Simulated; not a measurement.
Values are calculated unless marked as measured or tabulated.
Question: These are the eigenvalues of the occupied orbitals of an atom or ion with whole-number occupations (eV). Code: a radial shooting solver on a logarithmic mesh with Libxc functionals. Model: Dirac Kohn-Sham, B86b exchange with PBE correlation, spin-unpolarised, spherical densities, finite nucleus; Fermi nuclear charge, rms radius of each element as measured or else 0.836 A^(1/3) + 0.57 fm.

1s1/2: -205905.2
2s1/2: -42400.04
2p1/2: -41457.85
2p3/2: -28807.57
3s1/2: -11434.32
3p1/2: -10943.11
3p3/2: -7870.227
3d3/2: -7072.194
3d5/2: -6566.326
4s1/2: -3312.182
4p1/2: -3064.573
4p3/2: -2181.345
4d3/2: -1790.731
4d5/2: -1652.561
4f5/2: -1141.101
4f7/2: -1100.093
5s1/2: -883.7660
5p1/2: -770.4585
5p3/2: -512.8501
5d3/2: -346.3915
5d5/2: -310.6470
6s1/2: -172.3349
6p1/2: -129.6843
5f5/2: -112.5685
5f7/2: -104.6340
6p3/2: -72.2948
6d3/2: -22.5164
6d5/2: -17.6357
7s1/2: -16.7015
7p1/2: -7.3705
7p3/2: -2.5753

Which element is it, and in what charge state? The configuration may be excited. Open shells, if any, fill j = l - 1/2 first.

Answer: Z = 115, moscovium, charge 0: Mc in [Rn] 5f14 6d10 7s2 7p3. The list shows which subshells hold electrons but not how many an open one holds; the 1s level, -7566.9 hartree, gives Z - s = 123.0 by -(Z - s)^2/2, which with screening and relativity narrows Z to a few neighbours, and the depths of the outer levels then fix element, charge and occupations together.

The run behind this needed 0.31 s (wall time) on one thread (processor not recorded).
